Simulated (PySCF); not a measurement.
Members of one family of related compounds. Level of theory: TDDFT wB97X-D/def2-SVPD, vertical, gas phase, core orbitals frozen in the response (PySCF 2.14.0, density-fitted response routines). Geometries: PBE0-D3(BJ)/def2-SVP; one conformer of each isolated species. Triplets are in the Tamm–Dancoff approximation. 'Strongest' means the level of largest summed f among the lowest 10 singlets; it needn't be the same kind of state in each.

Question: Rank by computed lowest triplet energy, highest first.
A. `CO[SiH2]OCC=O`
B. `[SiH2](OCS(=O)(C)=O)OC`
C. `CO[SiH2]OCS(=O)(=O)O`
D. `CO[SiH2]OCC1CC1`

Answer: D (7.68 eV), C (7.51 eV), B (7.32 eV), A (3.76 eV).

| SMILES | T1 (eV) | α (au) | LUMO (eV) | gap (eV) | f (strongest) | S1 mainly |
| --- | --- | --- | --- | --- | --- | --- |
| CO[SiH2]OCC1CC1 | 7.68 | 90.8 | 2.20 | 12.20 | 0.03 | H→L (41%) |
| CO[SiH2]OCS(=O)(=O)O | 7.51 | 87.5 | 1.34 | 11.87 | 0.05 | H→L (55%) |
| CO[SiH2]OCS(C)(=O)=O | 7.32 | 95.6 | 1.69 | 11.72 | 0.10 | H→L+1 (47%) |
| CO[SiH2]OCC=O | 3.76 | 72.8 | 0.90 | 10.48 | 0.06 | H→L (98%) |

H and L stand for HOMO and LUMO.

Run times: 4 timed runs behind this (TDDFT wB97X-D/def2-SVPD; inputs of 15 to 20 atoms) took 2.7 to 7.5 min of wall time each, on one thread of AMD EPYC 9B45 or Intel Xeon 6975P-C. The hosts were shared with other jobs, which can slow a run.
